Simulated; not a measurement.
Values are calculated unless marked as measured or tabulated.
Question: The nobelium ion No+, [Rn] 5f14 7s1. Level of theory: non-relativistic Kohn-Sham, LDA (Slater exchange, Perdew-Wang correlation), spin-polarised, spherical densities, point nucleus (a radial shooting solver on a logarithmic mesh with Libxc functionals). Every spin shell is full or empty, so the densities are truly spherical. Functionals are evaluated on that one density, not self-consistently. Rank these exchange functionals by their error against the exact value of the orbitals, and give that value: LDA, PBEsol, revPBE, RPBE, PW86, OPTX, SOGGA, B86b, APBE, revTPSS, r2SCAN, TASK, MVS.

Answer: Exact: -511.515 hartree. From best to worst, with 100 (|E| - |E exact|)/|E exact| (equal figures are ties): B86b +0.02, MVS +0.05, RPBE -0.19, r2SCAN -0.21, revPBE -0.22, APBE +0.24, PW86 -0.43, revTPSS -0.84, PBEsol -1.58, SOGGA -1.59, TASK -1.62, OPTX +2.23, LDA -3.35.

Cost: the calculation behind this took 0.6 s of wall time on one thread of Intel Xeon Platinum 8259CL. The host was shared with other jobs.
